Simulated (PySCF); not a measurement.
# [La(C6H6)(CH3)2]+ at several levels of theory

Computed with PySCF 2.14.0 (density fitting, no spin-orbit coupling) at the geometry relaxed with BP86:

```xyz
21
[La(C6H6)(CH3)2]+ (singlet; a saddle point, relaxed within its symmetry)
La    0.0000    0.0000   -0.9555
C     1.2260    0.7059    1.9557
C     0.0000    1.4120    1.9455
C    -1.2260    0.7059    1.9557
C    -1.2260   -0.7059    1.9557
C     0.0000   -1.4120    1.9455
C     1.2260   -0.7059    1.9557
H     2.1799    1.2564    1.9822
H     0.0000    2.5140    1.9749
H    -2.1799    1.2564    1.9822
H    -2.1799   -1.2564    1.9822
H     0.0000   -2.5140    1.9749
H     2.1799   -1.2564    1.9822
C     1.9787    0.0000   -2.3732
H     1.9602    0.8895   -3.0520
H     2.9749    0.0000   -1.8734
H     1.9602   -0.8895   -3.0520
C    -1.9787    0.0000   -2.3732
H    -1.9602   -0.8895   -3.0520
H    -2.9749    0.0000   -1.8734
H    -1.9602    0.8895   -3.0520
```

| level | basis | state | HOMO (eV) | gap (eV) | charge on La1 (e) | population of f-type functions on La1 (polarisation alone where 4f lies in the core) | dipole about the centre of mass (D) | largest force component (eV/Å) |
| --- | --- | --- | --- | --- | --- | --- | --- | --- |
| BP86 | La lcecp-1-SVP with ECP46, C def2-SVP, H def2-SVP | singlet | -8.99 | 2.14 | 1.09 | 0.04 | 3.83 | 0.01 |
| revPBE | the same | singlet | -8.88 | 2.12 | 1.11 | 0.04 | 3.84 | 0.12 |
| CAM-B3LYP | the same | singlet | -11.31 | 6.08 | 1.21 | 0.04 | 4.59 | 0.35 |
| HF | the same | singlet | -12.69 | 9.30 | 1.59 | 0.05 | 5.40 | 0.81 |
| BP86 | La lcecp-1-TZVP with ECP46, C def2-TZVP, H def2-TZVP | singlet | -8.98 | 2.13 | 1.51 | 0.05 | 4.25 | 0.33 |

In the lcecp rows the 4f levels are missing from HOMO and gap, and the state counts the valence alone.

Charges are Mulliken's, which hang on the basis. The relaxation used the grid (50, 194), these runs (75, 302) or, all-electron (x2c bases, spin-free X2C Hamiltonian), (99, 590).

Question: What does M06-L with La lcecp-1-SVP with ECP46, C def2-SVP, H def2-SVP give here?

Answer: state singlet, HOMO (eV) -9.09, gap (eV) 2.52, charge on La1 (e) 1.37, population of f-type functions on La1 (polarisation alone where 4f lies in the core) 0.04, dipole about the centre of mass (D) 3.96, largest force component (eV/Å) 0.31. Time: 31 s on 4 threads of Arm Neoverse V2 (shared host), from an already converged density.

In the first row's basis the gap widens with exact exchange: 2.1 to 2.5 eV for revPBE, BP86, M06-L (none); 6.1 to 9.3 eV for CAM-B3LYP, Hartree–Fock (rising or full at long range).
